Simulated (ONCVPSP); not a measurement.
## In (Z = 49): ONCV pseudisation with PBE, scalar-relativistic reference atom.

In, optimised norm-conserving Vanderbilt (ONCV), made with ONCVPSP 4.0.1 (PBE, scalar-relativistic). Core [Ar] 3d10 4s2, reference 4p6 4d10 5s1 (charge +2). Waves: 5s: rc 1.55 bohr, ncon 4, nbas 9, qcut 4.1 1/bohr, 2 projectors, debl 1.8 Ha; 4p: rc 0.90 bohr, ncon 5, nbas 10, qcut 8.8 1/bohr, 2 projectors, debl 3 Ha; 4d: rc 1.40 bohr, ncon 3, nbas 8, qcut 10.1 1/bohr, 2 projectors, debl 3.9 Ha. Local part: polynomial inside 0.80 bohr (lpopt 3, dvloc0 1 Ha). Core correction: none.

All-electron outer shells of the reference configuration (PBE, scalar-relativistic, ld1.x):

| shell | level (eV) | outermost node (bohr) | outermost maximum (bohr) |
| --- | --- | --- | --- |
| 4s | -137.72 | 0.41 | 0.77 |
| 4p | -96.19 | 0.42 | 0.82 |
| 4d | -36.53 | 0.40 | 0.94 |
| 5s | -23.67 | 1.02 | 2.06 |

Problem. Does this generation succeed?

Solution. No. ONCVPSP 4.0.1 stopped with "optimize: ERROR ps0norm > uunorm, code will stop": the continuity conditions at rc already need more norm inside rc than the all-electron wave has, so norm conservation cannot be met. It happened in the s channel.

Timing: the ONCVPSP run behind this lasted 0.43 s of wall time on one thread (processor not recorded).
